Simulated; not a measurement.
Results of a calculation; reference values are marked as such.
Question: Coulomb parameter of the 5f shell of the americium ion Am2+ in the model configuration [Rn] 5f5 6d2, as a second difference U = [E(n + 0.5) + E(n - 0.5) - 2 E(n)] / (0.5)^2 with all orbitals relaxed. "Bare": the charge of the atom changes with n. "Screened": the 6d shell takes up the change at fixed total charge, which measures U(5f,5f) + U(6d,6d) - 2 U(5f,6d). Code: a radial shooting solver on a logarithmic mesh with Libxc functionals. Model: Dirac Kohn-Sham, BLYP, spin-unpolarised, spherical densities, finite nucleus; open shells are shared between the two j in proportion to 2j + 1; Fermi nuclear charge, rms radius 5.9048 fm. Estimate both.

Answer: U(bare) = 13.347 eV, U(screened by 6d) = 2.686 eV.

Cost: 5 timed runs behind this took 0.26 to 0.28 s of wall time each (median 0.27 s), on one thread (processor not recorded).
